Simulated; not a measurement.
Born–Oppenheimer molecular dynamics of BrH + FH (4 atoms, charge 0, multiplicity 1). It goes on from the last frame of an earlier run, with new velocities.

Method: RKS B3LYP/def2-SVP.

| Property | Result |
| --- | --- |
| ensemble | NVT, Langevin thermostat |
| time step | 0.5 fs |
| steps asked | 250 |
| set temperature | 50 K |
| friction | 0.01 /fs |
| seed | 658886 |

Frames 2.5 fs apart, positions in Å, forces in eV/Å.

Velocities at 65.0 fs (Å/ps):

```
F -0.31 -2.23 -3.32
H -5.16 1.83 14.88
Br 1.20 0.51 0.75
H 0.22 2.16 15.40
```

```xyz
4
Properties=species:S:1:pos:R:3:forces:R:3 time_fs=65.0 energy_less_start_eV=-0.051 T=98
F 0.901 0.915 -1.139 0.20 0.19 0.22
H 0.349 0.370 -1.638 -0.21 -0.21 -0.27
Br -0.744 -0.268 1.559 0.28 0.18 -0.35
H 0.101 0.316 0.525 -0.28 -0.16 0.40
4
Properties=species:S:1:pos:R:3:forces:R:3 time_fs=67.5 energy_less_start_eV=-0.055 T=101
F 0.901 0.911 -1.147 0.18 0.16 0.19
H 0.320 0.365 -1.611 -0.19 -0.18 -0.23
Br -0.741 -0.266 1.562 -0.15 -0.12 0.18
H 0.097 0.319 0.568 0.16 0.14 -0.14
4
Properties=species:S:1:pos:R:3:forces:R:3 time_fs=70.0 energy_less_start_eV=-0.041 T=73
F 0.902 0.908 -1.153 -0.64 -0.58 -0.39
H 0.281 0.348 -1.595 0.62 0.56 0.36
Br -0.739 -0.264 1.564 -0.36 -0.26 0.41
H 0.100 0.329 0.596 0.38 0.28 -0.39
4
Properties=species:S:1:pos:R:3:forces:R:3 time_fs=72.5 energy_less_start_eV=-0.054 T=97
F 0.903 0.905 -1.161 -0.10 -0.09 0.01
H 0.269 0.354 -1.559 0.08 0.07 -0.03
Br -0.737 -0.262 1.567 0.02 0.01 -0.02
H 0.127 0.354 0.599 0.00 0.01 0.05
4
Properties=species:S:1:pos:R:3:forces:R:3 time_fs=75.0 energy_less_start_eV=-0.041 T=56
F 0.904 0.903 -1.168 0.40 0.34 0.31
H 0.259 0.358 -1.528 -0.42 -0.36 -0.33
Br -0.736 -0.261 1.569 0.38 0.27 -0.41
H 0.153 0.384 0.604 -0.35 -0.25 0.43
4
Properties=species:S:1:pos:R:3:forces:R:3 time_fs=77.5 energy_less_start_eV=-0.042 T=46
F 0.907 0.902 -1.174 -0.51 -0.42 -0.16
H 0.232 0.344 -1.516 0.48 0.39 0.16
Br -0.735 -0.261 1.570 0.33 0.24 -0.34
H 0.161 0.400 0.629 -0.30 -0.22 0.35
4
Properties=species:S:1:pos:R:3:forces:R:3 time_fs=80.0 energy_less_start_eV=-0.050 T=50
F 0.908 0.902 -1.179 -0.25 -0.19 -0.01
H 0.228 0.348 -1.497 0.21 0.17 0.02
Br -0.734 -0.261 1.571 -0.05 -0.03 0.05
H 0.157 0.405 0.671 0.08 0.06 -0.06
4
Properties=species:S:1:pos:R:3:forces:R:3 time_fs=82.5 energy_less_start_eV=-0.036 T=19
F 0.910 0.903 -1.183 0.58 0.48 0.36
H 0.238 0.359 -1.483 -0.61 -0.50 -0.35
Br -0.732 -0.261 1.572 -0.36 -0.27 0.36
H 0.154 0.410 0.703 0.39 0.29 -0.37
4
Properties=species:S:1:pos:R:3:forces:R:3 time_fs=85.0 energy_less_start_eV=-0.045 T=37
F 0.912 0.904 -1.187 -0.36 -0.28 -0.05
H 0.220 0.349 -1.485 0.33 0.26 0.08
Br -0.732 -0.262 1.572 -0.18 -0.13 0.18
H 0.171 0.428 0.717 0.21 0.15 -0.21
4
Properties=species:S:1:pos:R:3:forces:R:3 time_fs=87.5 energy_less_start_eV=-0.041 T=35
F 0.914 0.904 -1.190 -0.52 -0.40 -0.10
H 0.216 0.345 -1.477 0.49 0.38 0.14
Br -0.732 -0.263 1.573 0.25 0.20 -0.22
H 0.197 0.455 0.722 -0.22 -0.18 0.18
4
Properties=species:S:1:pos:R:3:forces:R:3 time_fs=90.0 energy_less_start_eV=-0.035 T=12
F 0.915 0.903 -1.192 0.54 0.44 0.32
H 0.229 0.358 -1.459 -0.57 -0.46 -0.28
Br -0.731 -0.263 1.573 0.37 0.29 -0.32
H 0.208 0.471 0.735 -0.33 -0.27 0.28
4
Properties=species:S:1:pos:R:3:forces:R:3 time_fs=92.5 energy_less_start_eV=-0.045 T=29
F 0.915 0.904 -1.193 -0.16 -0.11 0.06
H 0.214 0.350 -1.453 0.12 0.09 -0.01
Br -0.730 -0.262 1.572 0.10 0.09 -0.08
H 0.198 0.474 0.755 -0.07 -0.07 0.04
```

Of the whole run (125 fs, mean temperature of the second half 47 K): A run of 0.12 ps of so small a system gives no equilibrium averages.

Time of the run: 3.9 min on 1 CPU thread of a shared host.
